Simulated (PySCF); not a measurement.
**Small edits and their spectra**

Starting compound: `[SiH3]N([SiH3])[C@]12C[C@H]1C2`, C$_{4}$H$_{11}$NSi$_{2}$.

1H NMR (500 MHz, computed): δ 4.70 (s, 6H), 2.37 (m, 1H), 1.65 (m, 2H), 0.67 (m, 2H). 13C{1H} NMR (computed): δ 36.0 (C), 33.8 (CH2), 7.8 (CH).

Theory: geometry: GFN2-xTB, PBE0/pcSseg-1 with gauge-including orbitals, in PySCF 2.14 (one computed conformer, rapidly exchanging positions averaged, no solvent model, non-relativistic Hamiltonian).

References, each an isolated molecule treated in the same way: 1H (σref 31.72), 13C (σref 186.93) against TMS. Where no couplings were computed, multiplicities follow the n + 1 count of equivalent neighbours, and m marks all less simple cases (inequivalent or close neighbours, rings, F or P nearby). Shifts are as computed. Against solution values, carbons near 30 ppm lie about +3 ppm off and those near 130 ppm about +5 ppm. Of 1309 compounds with measured shifts, 239 miss one by over three times the rms of a fit or turn the order of signals round; such compounds aren't used in these exercises.

Q: What are the spectra after this edit: CH2 inserted into a N-C bond, giving `[SiH3]N([SiH3])C[C@]12C[C@H]1C2`?

A: 1H NMR (500 MHz, computed): δ 4.61 (s, 6H), 3.80 (s, 2H), 2.19 (m, 1H), 1.33 (m, 2H), 0.49 (m, 2H). 13C{1H} NMR (computed): δ 51.7 (CH2), 34.8 (CH2), 17.2 (C), 5.6 (CH).

Q: What are the spectra after this edit: Si replaced by C, giving `CN([SiH3])[C@]12C[C@H]1C2`?

A: 1H NMR (500 MHz, computed): δ 4.60 (s, 3H), 2.96 (s, 3H), 2.35 (m, 1H), 1.37 (m, 2H), 0.50 (m, 2H). 13C{1H} NMR (computed): δ 42.2 (CH3), 33.9 (C), 32.6 (CH2), 8.2 (CH).

Timing: 3 timed runs behind this (PBE0/pcSseg-1 NMR shielding; inputs of 18 to 21 atoms) took 52 to 97 s of wall time each, on one thread of Arm Neoverse N1. The hosts were shared, so the times are rough.
